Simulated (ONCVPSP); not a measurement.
LDA (Perdew-Zunger) ONCV dataset for U, scalar-relativistic all-electron reference.

ONCVPSP 4.0.1 was run on this input:

```
# ATOM AND REFERENCE CONFIGURATION
# atsym  z   nc   nv     iexc    psfile
  U 92.00   13    5        3      upf
#
#   n    l    f
    1    0    2.00
    2    0    2.00
    2    1    6.00
    3    0    2.00
    3    1    6.00
    3    2   10.00
    4    0    2.00
    4    1    6.00
    4    2   10.00
    4    3   14.00
    5    0    2.00
    5    1    6.00
    5    2   10.00
    5    3    3.00
    6    0    2.00
    6    1    6.00
    6    2    1.00
    7    0    0.50
#
# PSEUDOPOTENTIAL AND OPTIMIZATION
# lmax
    3
#
#   l,   rc,      ep,       ncon, nbas, qcut
    0    2.40    0.00    4    7    6.60
    1    2.20    0.00    4    8    5.70
    2    4.00    0.00    3    8    3.50
    3    1.25    0.00    4    7    8.70
#
# LOCAL POTENTIAL
# lloc, lpopt,  rc(5),   dvloc0
    4    4    1.10    2.00
#
# VANDERBILT-KLEINMAN-BYLANDER PROJECTORs
# l, nproj, debl
    0    2    0.50
    1    2    1.80
    2    1    1.90
    3    2    1.70
#
# MODEL CORE CHARGE
# icmod, fcfact, rcfact
    0    0.00    0.00
#
# LOG DERIVATIVE ANALYSIS
# epsh1, epsh2, depsh
   -4.00    5.00    0.02
#
# OUTPUT GRID
# rlmax, drl
    6.00    0.01
#
# TEST CONFIGURATIONS
# ncnf
    4
# nvcnf
#   n    l    f
    5
    5    3    3.00
    6    0    2.00
    6    1    6.00
    6    2    1.00
    7    0    2.00
#
    5
    5    3    3.00
    6    0    2.00
    6    1    6.00
    6    2    1.00
    7    0    1.00
#
    5
    5    3    3.00
    6    0    2.00
    6    1    6.00
    6    2    1.00
    7    0    0.00
#
    5
    5    3    3.00
    6    0    2.00
    6    1    6.00
    6    2    2.00
    7    0    0.00
#
```

Command:

```bash
oncvpsp.x < U.dat > U.out
```

The program printed (shortened: citation, most of the input echo, consistency checks and plot data are left out):

```
ONCVPSP  (Optimized Norm-Conservinng Vanderbilt PSeudopotential)
scalar-relativistic version 4.0.1

#   n    l    f        energy (Ha)
    1    0    2.00    -4.2641814E+03
    2    0    2.00    -7.9762403E+02
    2    1    6.00    -6.6252024E+02
    3    0    2.00    -2.0163515E+02
    3    1    6.00    -1.6415668E+02
    3    2   10.00    -1.3171054E+02
    4    0    2.00    -5.1612823E+01
    4    1    6.00    -3.9375146E+01
    4    2   10.00    -2.7091616E+01
    4    3   14.00    -1.4061841E+01
    5    0    2.00    -1.1757444E+01
    5    1    6.00    -7.9642495E+00
    5    2   10.00    -3.9893165E+00
    5    3    3.00    -4.7736096E-01
    6    0    2.00    -2.1189891E+00
    6    1    6.00    -1.2091169E+00
    6    2    1.00    -4.1121809E-01
    7    0    0.50    -4.5359380E-01

Reference configufation results
  iterations    23
  all-electron total energy (Ha)   -2.79646591D+04

Begin loop to  construct optimized pseudo wave functions
and semi-local pseudopoentials for all angular momenta

Calculating optimized projector #   1

 for l=   0

    Fraction of norm inside rc  0.961869
    Optimizing pswf for qcut=   6.59 a_B^-1,  ecut=  21.72 Ha
    Residual kinetic energy error=  5.20D-08 Ha

    Energy error per electron        Cutoff
         Ha          eV             Ha
         0.01000     0.27211        9.81
         0.00100     0.02721       12.82
         0.00010     0.00272       15.45
         0.00001     0.00027       17.57

Calculating optimized projector #   2

 for l=   0

    Fraction of norm inside rc  0.114686
    Optimizing pswf for qcut=   6.59 a_B^-1,  ecut=  21.72 Ha
    Residual kinetic energy error=  3.00D-08 Ha

    Energy error per electron        Cutoff
         Ha          eV             Ha
         0.01000     0.27211        8.55
         0.00100     0.02721       12.13
         0.00010     0.00272       15.04
         0.00001     0.00027       17.31

   Wellstate for l =  1  n =  8
     eigenvalue =   0.5909
     asymptotic potential =   1.0909
     half-point radius =  5.0604

Calculating optimized projector #   1

 for l=   1

    Fraction of norm inside rc  0.770012
    Optimizing pswf for qcut=   5.71 a_B^-1,  ecut=  16.29 Ha
    Residual kinetic energy error=  9.23D-06 Ha

    Energy error per electron        Cutoff
         Ha          eV             Ha
         0.01000     0.27211        8.46
         0.00100     0.02721       11.82
         0.00010     0.00272       14.04
         0.00001     0.00027       17.20

Calculating optimized projector #   2

 for l=   1

    Fraction of norm inside rc  0.074375
    Optimizing pswf for qcut=   5.71 a_B^-1,  ecut=  16.29 Ha
    Residual kinetic energy error=  1.80D-05 Ha

    Energy error per electron        Cutoff
         Ha          eV             Ha
         0.01000     0.27211        7.69
         0.00100     0.02721       11.91
         0.00010     0.00272       14.52
         0.00001     0.00027       17.85

Calculating optimized projector #   1

 for l=   2

    Fraction of norm inside rc  0.864102
    Optimizing pswf for qcut=   3.50 a_B^-1,  ecut=   6.13 Ha
    Residual kinetic energy error=  7.89D-07 Ha

    Energy error per electron        Cutoff
         Ha          eV             Ha
         0.01000     0.27211        3.10
         0.00100     0.02721        4.03
         0.00010     0.00272        4.82
         0.00001     0.00027        5.42

   Wellstate for l =  3  n =  6
     eigenvalue =   1.2226
     asymptotic potential =   1.7226
     half-point radius =  2.5870

Calculating optimized projector #   1

 for l=   3

    Fraction of norm inside rc  0.452803
    Optimizing pswf for qcut=   8.70 a_B^-1,  ecut=  37.87 Ha
    Residual kinetic energy error=  1.35D-02 Ha

    Energy error per electron        Cutoff
         Ha          eV             Ha
         0.01000     0.27211       39.64
         0.00100     0.02721      111.16
         0.00010     0.00272      132.04
         0.00001     0.00027      175.75

Calculating optimized projector #   2

 for l=   3

    Fraction of norm inside rc  0.128865
    Optimizing pswf for qcut=   8.70 a_B^-1,  ecut=  37.87 Ha
    Residual kinetic energy error=  9.69D-03 Ha

    Energy error per electron        Cutoff
         Ha          eV             Ha
         0.01000     0.27211       37.68
         0.00100     0.02721       53.88
         0.00010     0.00272      111.58
         0.00001     0.00027      173.36

Construct Vanderbilt / Kleinmman-Bylander projectors

B matrix Hermiticity error, ll=   0
   1   2    1.9017E-04

  Orthonormal projector coefficients  1.0463E+01  1.0310E+00

B matrix Hermiticity error, ll=   1
   1   2   -1.7017E-04

  Orthonormal projector coefficients  9.4060E+00  1.0451E+00

B matrix Hermiticity error, ll=   3
   1   2    3.4142E-04

  Orthonormal projector coefficients -2.2964E+01 -3.5231E+00

Pseudoatom total energy  -50.734585

Diagnostic tests using Vanderbilt-Kleinman-Bylander pseudopotentials
  1 or more projectors used as specified by nproj input data

   l    rcore       rmatch      e in        delta e   norm test  slope test

   0   2.4021177   2.4750512  -2.1189891   0.0000020   1.0001574   1.0001505
   0   2.4021177   2.4750512  -0.4535938   0.0000020   1.0000301   1.0000242

   1   2.2091365   2.2762107  -1.2091169  -0.0000033   1.0000824   1.0000915
   1   2.2091365   2.2762107   0.5908831   0.0000117   1.0003666   1.0003666

   2   4.0180989   4.1400971  -0.4112181  -0.0000048   0.9999921   0.9999793

   3   1.2514525   1.2894493  -0.4773610   0.0000448   1.0001639   1.0000418
   3   1.2514525   1.2894493   1.2226390  -0.0000446   1.0005684   1.0005684

 Testing for bound ghosts
   n   l    E NL Schr. Eq   E Basis Diag.   E Cutoff

       0                       -4.147642     33.09  WARNING - GHOST(-)
   1   0       -2.118987       -2.118940     33.09
   2   0       -0.453592       -0.447084     33.09

   2   1       -1.209120       -1.209106     62.12

   3   2       -0.411223       -0.411170     16.06

   4   3       -0.477316       -0.461121    188.53

 Testing for highly-localized positive-energy ghosts
       l    <radius>/rc     E Basis Diag.   E Cutoff

       1        0.272941        1.817146     62.12  WARNING - GHOST(+)

       2        0.634933        0.504228     16.06  WARNING - GHOST(+)

Test configuration 0

   n   l     f        eae           eps        diff
   1   0  2.0000-4264.18141861
   2   0  2.0000 -797.62403037
   2   1  6.0000 -662.52024368
   3   0  2.0000 -201.63514777
   3   1  6.0000 -164.15668041
   3   2 10.0000 -131.71054297
   4   0  2.0000  -51.61282341
   4   1  6.0000  -39.37514606
   4   2 10.0000  -27.09161552
   4   3 14.0000  -14.06184093
   5   0  2.0000  -11.75744381
   5   1  6.0000   -7.96424952
   5   2 10.0000   -3.98931650
   5   3  3.0000   -0.47736096   -0.47731613    4.48D-05
   6   0  2.0000   -2.11898915   -2.11898710    2.05D-06
   6   1  6.0000   -1.20911691   -1.20912018   -3.27D-06
   6   2  1.0000   -0.41121809   -0.41122285   -4.76D-06
   7   0  0.5000   -0.45359380   -0.45359182    1.98D-06

    Total energies and differences
      AE_ref= -2.79646591D+04  AE_tst= -2.79646591D+04  dif=  0.00D+00
      PS_ref= -5.07345854D+01  PS_tst= -5.07345854D+01  dif=  4.26D-14
      PSP excitation error= -4.26D-14

Test configuration 1

   n   l     f        eae           eps        diff
   1   0  2.0000-4263.82817497
   2   0  2.0000 -797.27234537
   2   1  6.0000 -662.16852451
   3   0  2.0000 -201.28415046
   3   1  6.0000 -163.80568353
   3   2 10.0000 -131.35956540
   4   0  2.0000  -51.26169690
   4   1  6.0000  -39.02401233
   4   2 10.0000  -26.74050916
   4   3 14.0000  -13.71081180
   5   0  2.0000  -11.40655788
   5   1  6.0000   -7.61331793
   5   2 10.0000   -3.63826063
   5   3  3.0000   -0.12805713   -0.12726324    7.94D-04
   6   0  2.0000   -1.76709428   -1.76654409    5.50D-04
   6   1  6.0000   -0.85876513   -0.85847200    2.93D-04
   6   2  1.0000   -0.09094166   -0.09107195   -1.30D-04
   7   0  2.0000   -0.16182992   -0.16176034    6.96D-05

    Total energies and differences
      AE_ref= -2.79646591D+04  AE_tst= -2.79651149D+04  dif= -4.56D-01
      PS_ref= -5.07345854D+01  PS_tst= -5.11905670D+01  dif= -4.56D-01
      PSP excitation error=  1.61D-04

Test configuration 2

   n   l     f        eae           eps        diff
   1   0  2.0000-4264.05459448
   2   0  2.0000 -797.49781503
   2   1  6.0000 -662.39401567
   3   0  2.0000 -201.50922499
   3   1  6.0000 -164.03075855
   3   2 10.0000 -131.58462493
   4   0  2.0000  -51.48686533
   4   1  6.0000  -39.24918749
   4   2 10.0000  -26.96566884
   4   3 14.0000  -13.93592607
   5   0  2.0000  -11.63162318
   5   1  6.0000   -7.83842399
   5   2 10.0000   -3.86346440
   5   3  3.0000   -0.35243424   -0.35209708    3.37D-04
   6   0  2.0000   -1.99299471   -1.99277486    2.20D-04
   6   1  6.0000   -1.08402123   -1.08389991    1.21D-04
   6   2  1.0000   -0.29760595   -0.29768315   -7.72D-05
   7   0  1.0000   -0.35171872   -0.35166850    5.02D-05

    Total energies and differences
      AE_ref= -2.79646591D+04  AE_tst= -2.79648602D+04  dif= -2.01D-01
      PS_ref= -5.07345854D+01  PS_tst= -5.09357663D+01  dif= -2.01D-01
      PSP excitation error=  8.52D-05

Test configuration 3

   n   l     f        eae           eps        diff
   1   0  2.0000-4264.31570752
   2   0  2.0000 -797.75760565
   2   1  6.0000 -662.65383266
   3   0  2.0000 -201.76837023
   3   1  6.0000 -164.28990119
   3   2 10.0000 -131.84376134
   4   0  2.0000  -51.74607511
   4   1  6.0000  -39.50839629
   4   2 10.0000  -27.22485079
   4   3 14.0000  -14.19503848
   5   0  2.0000  -11.89049945
   5   1  6.0000   -8.09729924
   5   2 10.0000   -4.12237661
   5   3  3.0000   -0.60913932   -0.60945129   -3.12D-04
   6   0  2.0000   -2.25204389   -2.25231248   -2.69D-04
   6   1  6.0000   -1.34083986   -1.34100619   -1.66D-04
   6   2  1.0000   -0.52963383   -0.52952733    1.07D-04

    Total energies and differences
      AE_ref= -2.79646591D+04  AE_tst= -2.79644065D+04  dif=  2.53D-01
      PS_ref= -5.07345854D+01  PS_tst= -5.04818485D+01  dif=  2.53D-01
      PSP excitation error= -1.40D-04

Test configuration 4

   n   l     f        eae           eps        diff
   1   0  2.0000-4264.01244022
   2   0  2.0000 -797.45387474
   2   1  6.0000 -662.35008069
   3   0  2.0000 -201.46608642
   3   1  6.0000 -163.98763006
   3   2 10.0000 -131.54128075
   4   0  2.0000  -51.44387794
   4   1  6.0000  -39.20618953
   4   2 10.0000  -26.92262624
   4   3 14.0000  -13.89295456
   5   0  2.0000  -11.58846099
   5   1  6.0000   -7.79510074
   5   2 10.0000   -3.81963016
   5   3  3.0000   -0.30995256   -0.31201539   -2.06D-03
   6   0  2.0000   -1.94817292   -1.95009545   -1.92D-03
   6   1  6.0000   -1.04241214   -1.04331492   -9.03D-04
   6   2  2.0000   -0.26935170   -0.26975070   -3.99D-04

    Total energies and differences
      AE_ref= -2.79646591D+04  AE_tst= -2.79648023D+04  dif= -1.43D-01
      PS_ref= -5.07345854D+01  PS_tst= -5.08780653D+01  dif= -1.43D-01
      PSP excitation error=  2.62D-04
```

Note: ghosts flagged at negative energy: s at -112.9 eV; GHOST(+) flagged for d at 13.7 eV, p at 49.4 eV. A true bound ghost makes a file unfit for plane-wave use.

The run took about 4 s on one core of a shared server CPU.
